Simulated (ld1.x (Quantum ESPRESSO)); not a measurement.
# holmium: PAW pseudisation with revPBE, fully relativistic reference atom.

Input for ld1.x (Quantum ESPRESSO) 7.5:

```
&input
   title='Ho', zed=67., rel=2, dft='REVPBE', iswitch=3,
   config='[Xe] 4f11 5d0 6s2 6p0', rel_dist='average',
   nld=7, rlderiv=3.75, eminld=-4.0, emaxld=5.0, deld=0.02
 /
 &inputp
   pseudotype=3, lpaw=.true., tm=.true., lloc=-2, rcloc=2.00,
   nlcc=.true.,
   which_augfun='PSQ', rmatch_augfun_nc=.true.,
   file_pseudopw='Ho.UPF', file_wfcaegen='ae.wfc', file_wfcncgen='nc.wfc', file_beta='beta', file_chi='chi', file_wfcusgen='us.wfc'
 /
8
6S  1  0   2.00   0.00  2.95  3.45  0.0
6S  1  0   0.00   0.30  2.95  3.45  0.0
5P  2  1   6.00   0.00  2.90  3.15  0.0
6P  3  1   0.00   0.00  2.90  3.15  0.0
5D  3  2   0.00   0.00  2.25  3.00  0.0
5D  3  2   0.00   0.60  2.25  3.00  0.0
4F  4  3  11.00   0.00  1.05  1.25  0.0
4F  4  3   0.00   0.50  1.05  1.25  0.0
 &test
   configts(1)='4f11 5p6 5d0 6s2 6p0'
 /
```

Command:

```bash
ld1.x < Ho.in > Ho.out
```

Resulting log (shortened: banner, matrices, multipoles, cross overlaps and the repeated all-electron block are left out):

```
[... start of the log left out ...]

     ------------------- End of pseudopotential generation -------------------

     Computing logarithmic derivative in   3.76812

       Warning: n=1, l=0 expected 0 nodes, found 1
       Setting wfc to zero for this iteration
       (This warning will only be printed once per wavefunction)

       Zero norm: self consistency problem; state:  7 (l=  0, j=0.5)

       Warning: n=4, l=3 expected 0 nodes, found 1
       Setting wfc to zero for this iteration
       (This warning will only be printed once per wavefunction)

       Zero norm: self consistency problem; state:  1 (l=  3, j=2.5)
       Zero norm: self consistency problem; state:  2 (l=  3, j=3.5)

       Warning: n=2, l=1 expected 0 nodes, found 1
       Setting wfc to zero for this iteration
       (This warning will only be printed once per wavefunction)

       Zero norm: self consistency problem; state:  7 (l=  0, j=0.5)
       Zero norm: self consistency problem; state:  7 (l=  0, j=0.5)
       Zero norm: self consistency problem; state:  7 (l=  0, j=0.5)
       Zero norm: self consistency problem; state:  7 (l=  0, j=0.5)
       Zero norm: self consistency problem; state:  1 (l=  3, j=2.5)
       Zero norm: self consistency problem; state:  2 (l=  3, j=3.5)
       Zero norm: self consistency problem; state:  7 (l=  0, j=0.5)

 %%%%%%%%%%%%%%%%%%%%%%%%%%%%%%%%%%%%%%%%%%%%%%%%%%%%%%%%%%%%%%%%%%%%%%%%%%%%%%
     Error in routine new_paw_hamiltonian (1):
     negative rho
 %%%%%%%%%%%%%%%%%%%%%%%%%%%%%%%%%%%%%%%%%%%%%%%%%%%%%%%%%%%%%%%%%%%%%%%%%%%%%%

     stopping ...
```

The run stopped because the pseudo-density turned negative during the self-consistent test, most likely because a state had been found with a wrong node count and its wave set to zero before.

The run took about 1.8 s on one core of a shared server CPU.
